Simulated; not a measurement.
`FC(F)(F)C1=CC(C(F)(F)F)=[O+][In-]([F])([F])[O]1` + `CB(C)O` → `[CH3][In]([F])[F]` + `C[B-]1(O)OC(C(F)(F)F)=CC(C(F)(F)F)=[O+]1`  (redistribution)

Computed with an electronic-structure code on PBE0-D4/def2-TZVP structures; ΔE is electronic, products minus reactants. CCSD(T)/CBS adds triple-zeta CCSD(T) − MP2 to the extrapolated MP2 energy (def2 sets, frozen cores). Functionals use def2-TZVPP. Elements past krypton have def2 core potentials. For In outer-core shells are correlated without core-valence functions, which leaves a few kJ/mol of doubt a bond. Each species was taken in one conformer, which may not be the lowest.

```
          level  ΔE (kcal/mol)
          BHLYP            5.7
CCSD/def2-TZVPP            4.0
```

Task: What does CCSD(T)/CBS give? (Best estimate.)

Result: The calculation gave: +5.4 kcal/mol. The listed levels differ from it by 0.3, -1.4 kcal/mol.

Largest T1 diagnostic among the species: 0.016.

At CCSD(T), def2-SVP lies +2.7 kcal/mol from the extrapolated value and def2-TZVPP −2.4 kcal/mol. From PBE to PBE0 (25 % exact exchange), in def2-TZVPP and without D4, ΔE moves by +1.2 kcal/mol.

CCSD(T)/CBS has its own doubt, a few kJ/mol and more with outer-core shells, so smaller differences from it don't rank the levels.

Wall times of runs on species here (7 to 21 atoms): PBE0-D4/def2-TZVPP single point (4 runs), 1.6 to 3.6 s each on 2 to 11 threads, plus one NVIDIA H100 GPU for 2 of the runs; PBE0-D4/def2-TZVP vibrational analysis (2 runs), 59 s to 3.3 min each on 2 to 4 threads. They ran on AMD EPYC 7R13 or Arm Neoverse V1 (where recorded). Some hosts were shared, and the program was a development build.
